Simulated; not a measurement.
Program: an electronic-structure code. Geometries: PBE0-D4/def2-TZVP. ΔE: electronic, gas phase. CCSD(T)/CBS is the MP2 limit (def2-TZVPP, def2-QZVPP) plus CCSD(T) − MP2 in def2-TZVPP, frozen cores. This one scheme is used for every species. Functionals use def2-TZVPP. HSE06 is defined as in plane-wave codes. def2 core potentials past Kr. For Hf outer-core shells are correlated without core-valence functions, which leaves a few kJ/mol of doubt a bond. Each species was taken in one conformer, which may not be the lowest.

Reaction (ligand exchange at the Hf–N bond): `CC[N](C)[Hf]([OH])([OH])[N](C)CC` + H–F → `CC[N](C)[Hf]([OH])([OH])[F]` + `CCNC`

CCSD(T)/CBS gives -1.21 eV.

Question: Another level gave -1.32 eV. Which?
A. BLYP-D4/def2-TZVPP
B. BHLYP-D4/def2-TZVPP
C. HSE06/def2-TZVPP
D. CAM-B3LYP/def2-TZVPP

Answer: A. BLYP-D4 -1.32, CAM-B3LYP -1.57, HSE06 -1.43, BHLYP-D4 -1.37 eV.

Largest T1 diagnostic among the species: 0.014.

The D4 term adds +0.22 eV with B3LYP and +0.14 eV with PBE0; it sums over pairs of atoms, weighted by their polarisabilities, and B3LYP, whose exchange is more repulsive, gets the larger term. In def2-TZVPP, CCSD(T) changes the Hartree–Fock value by +0.50 eV (the triples alone add +0.08 eV) and MP2 changes it by +0.56 eV.

B3LYP here is the variant with VWN-RPA as its local correlation; programs differ in this.

CCSD(T)/CBS has its own doubt, a few kJ/mol and more with outer-core shells, so smaller differences from it don't rank the levels.

Wall times of runs on species here (2 to 29 atoms): CCSD(T)/def2-QZVPP single point, 0.75 s on 2 threads; CCSD(T)/def2-TZVPP single point (4 runs), 0.25 s to 2 min each on 2 to 11 threads, plus one NVIDIA H100 GPU for 2 of the runs. The processor was AMD EPYC 7R13 (where recorded). Some hosts and some GPUs were shared, and the program was a development build.
